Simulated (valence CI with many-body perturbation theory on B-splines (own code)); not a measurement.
## Db2+: calculated level list

Computed by relativistic CI+MBPT: three valence electrons over a frozen Dirac-Fock core [Rn] 5f14, radial functions for each j: 7 s, 7 p, 8 d, 6 f, 4 g, 1 h, with the one-electron correlation potential Σ1 (screened to all orders), the two-electron term Σ2, the three-electron term Σ3, Breit, model QED; selected single and double excitations, second order for the rest, scaled by the run's own slope (own B-spline code, finite nucleus).

No measured spectrum was set against this ion. As an estimate, terms of the open shell hold to 2 to 4 % of their energy, and close levels can change places; different configurations can be misplaced against each other by 1,000 to 8,000 cm⁻¹.

Levels 226 to 245 of 245, with energies above the lowest level, (6d3/2^2 7s) J=3/2 [a]. "Leading %" is the weight of the configuration and term that name the level; weights of strongly mixed levels are sums over their largest components and can fall short. In the jj column 3d3/2^4 stands for four electrons in 3d with j = 3/2. Lifetimes count E1, E2, E3, M1 and M2 decay at the calculated energies, and are blank where another channel may lead or the interval is too uncertain; long ones can be off by a factor of two.

```
No.  Configuration  Term     J  E (cm⁻¹)  Leading %   Second component  Lifetime                Leading jj
226       6d 7s 7d    4P   3/2    135980         16     11 % 6d2 7d 2D    605 ps     6d5/2 7s 7d3/2 (36 %)
227         6d2 8s    2G   7/2    136147         32     12 % 6d2 8s 2F    718 ps         6d5/2^2 8s (37 %)
228       6d 6f 7s   4F°   7/2    136171         34  15 % 6d 6f 7s 4D°    506 ps     6d3/2 6f7/2 7s (64 %)
229       6d 7s 8p   2F°   5/2    136306         21  13 % 6d 7s 8p 4F°    633 ps     6d3/2 7s 8p3/2 (37 %)
230         6d 7p2    2F   5/2    136511         11   11 % 6d 7s 7d 2D    544 ps  6d3/2 6d5/2 7d5/2 (26 %)
231         6d2 8s    2G   9/2    136643         27     16 % 6d2 7d 2G    777 ps         6d5/2^2 8s (27 %)
232       6d 6f 7s   4H°   9/2    136695         55  16 % 6d 6f 7s 4G°    694 ps     6d3/2 6f7/2 7s (57 %)
233       6d 6f 7s   2G°   9/2    136869         28  25 % 6d 6f 7s 4F°    528 ps     6d3/2 6f7/2 7s (57 %)
234         6d2 7d    4F   7/2    136929         25     25 % 6d2 7d 4D    663 ps  6d3/2 6d5/2 7d3/2 (37 %)
235       6d 7s 8p   4F°   7/2    136974         40  19 % 6d 7s 8p 2F°   1.43 ns     6d3/2 7s 8p3/2 (61 %)
236         6d2 7d    4H  13/2    136993         76     22 % 6d2 7d 2I    964 ps  6d3/2 6d5/2 7d5/2 (65 %)
237       6d 7s 8p   4D°   5/2    137034         14  12 % 6d 7s 8p 2F°    548 ps     6d3/2 6f5/2 7s (35 %)
238         6d2 7d    2D   5/2    137219         20     12 % 6d2 7d 4F    728 ps  6d3/2 6d5/2 7d3/2 (42 %)
239       6d 7s 7d    4P   5/2    137332         24     21 % 6d2 7d 4F    535 ps      6d3/2^2 7d5/2 (18 %)
240       6d 6f 7s   4F°   3/2    137371         32   9 % 6d 6f 7s 4D°    484 ps     6d3/2 6f5/2 7s (44 %)
241       6d 6f 7s   4P°   5/2    137446         22  14 % 6d 7s 8p 2F°    614 ps     6d3/2 6f7/2 7s (39 %)
242       6d 6f 7s   4G°   5/2    137665         24  13 % 6d 6f 7s 2F°    371 ps     6d3/2 6f5/2 7s (37 %)
243         6d2 7d    2G   9/2    137712         46     27 % 6d2 7d 4F   1.08 ns  6d3/2 6d5/2 7d5/2 (67 %)
244         6d2 7d    4F   3/2    137845         27     18 % 6d2 7d 2P    515 ps  6d3/2 6d5/2 7d3/2 (53 %)
245       6d 6f 7s   4G°   5/2    137915         20  12 % 6d 6f 7s 2F°    435 ps     6d3/2 6f5/2 7s (34 %)
```

Where two levels of one J and parity lie close, their mixing, g and order are uncertain.

The run behind this needed 2.4 min on one thread of Intel Xeon at 2.3 GHz. The host was shared with other jobs, which can slow a run.
